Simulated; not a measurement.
Consider the substitution at a C–C bond: `CC([SiH3])CCl` + H–F → `FC([SiH3])CCl` + CH₄.

Calculated with an electronic-structure code (gas phase, PBE0-D4/def2-TZVP geometries, no zero-point term in ΔE). CCSD(T)/CBS adds triple-zeta CCSD(T) − MP2 to the extrapolated MP2 energy (def2 sets, frozen cores). This one scheme is used for every species. DFT in def2-TZVPP. B3LYP here is the variant with VWN-RPA as its local correlation; programs differ in this. Each species was taken in one conformer, which may not be the lowest.

```
         level  ΔE (kJ/mol)  difference from CCSD(T)/CBS
     r2SCAN-D4         39.2                        -18.6
       PBE0-D4         49.5                         -8.3
       ωB97M-V         44.0                        -13.8
        r2SCAN         37.3                        -20.5
         B3LYP         27.7                        -30.1
 HF/def2-TZVPP         28.1                        -29.7
MP2/def2-QZVPP         69.2                         11.4
  HF/CBS(def2)         28.5                        -29.3
 MP2/CBS(def2)         70.5                         12.7
CCSD/CBS(def2)         55.4                         -2.4
   CCSD(T)/CBS         57.8                            0
```

Largest T1 diagnostic among the species: 0.011.

The D4 term adds +10.8 kJ/mol with B3LYP and +6.0 kJ/mol with PBE0; it sums over pairs of atoms, weighted by their polarisabilities, and B3LYP, whose exchange is more repulsive, gets the larger term. From PBE to PBE0 (25 % exact exchange), in def2-TZVPP and without D4, ΔE moves by +7.6 kJ/mol. In def2-TZVPP, CCSD(T) changes the Hartree–Fock value by +26.4 kJ/mol (the triples alone add +2.4 kJ/mol) and MP2 changes it by +39.2 kJ/mol.

CCSD(T)/CBS has its own doubt, a few kJ/mol and more with outer-core shells, so smaller differences from it don't rank the levels.

Wall times of runs on species here (2 to 14 atoms): B97M-V/def2-TZVPP single point (2 runs), 0.45 to 1 s each on 2 threads; CCSD(T)/def2-QZVPP single point (2 runs), 0.75 to 4.8 s each on 2 threads; wB97M-V/def2-TZVPP single point (4 runs), 0.55 to 14 s each on 2 to 4 threads; CCSD(T)/def2-TZVPP single point (4 runs), 0.25 s to 11 min each on 2 to 4 threads. They ran on Arm Neoverse V1 or Arm Neoverse V2 (where recorded). Some hosts were shared, so the times are rough. The program was a development build.
